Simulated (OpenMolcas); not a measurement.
Pa3+ among 6 point charges of -2 e arranged as a trigonal antiprism (D3d), with a polar angle of 64.0° against the regular 54.74°.

| Item | Value |
| --- | --- |
| Program | OpenMolcas 26.06 |
| Method | CASSCF |
| Basis | ANO-RCC-VDZP [8s7p5d3f1g] |
| Scalar Hamiltonian | DKH2, point nucleus |
| Active space | 2 electrons in 7 orbitals (5f) |
| State averaging | 2S+1 = 3 even, 21 roots; 2S+1 = 1 even, 27 roots kept (CI in the orbitals of an earlier block) |
| Spin-orbit coupling | state interaction with AMFI integrals over the reference wave functions |

All point charges move together. At R = 2.78 Å the width of the lowest J multiplet is 3917 cm-1, and at R = 3.09 Å it is 2710 cm-1.

Task: A third run gives 2380 cm-1. What distance was it run at?

Result: With a power law R^-n the two known points give n = -ln(2710 / 3917) / ln(3.09 / 2.78) = 3.48. Then R = 2.78 × (3917 / 2380)^(1/3.48) = 3.208 Å. The run was at 3.21 Å, so the estimate is off by -0.002 Å.

This is an electrostatic model: the charges have no orbitals. No measured value stands beside these numbers.

Cost: 3 timed runs behind this needed 9.7 to 14 s of wall time each, on one thread of Arm Neoverse V1 or Intel Xeon Platinum 8488C (Sapphire Rapids). Launch command: `OMP_NUM_THREADS=1 MOLCAS_MEM=2252 MOLCAS_PROJECT=a pymolcas a.inp > a.log`. The hosts were shared with other jobs, which can slow a run.
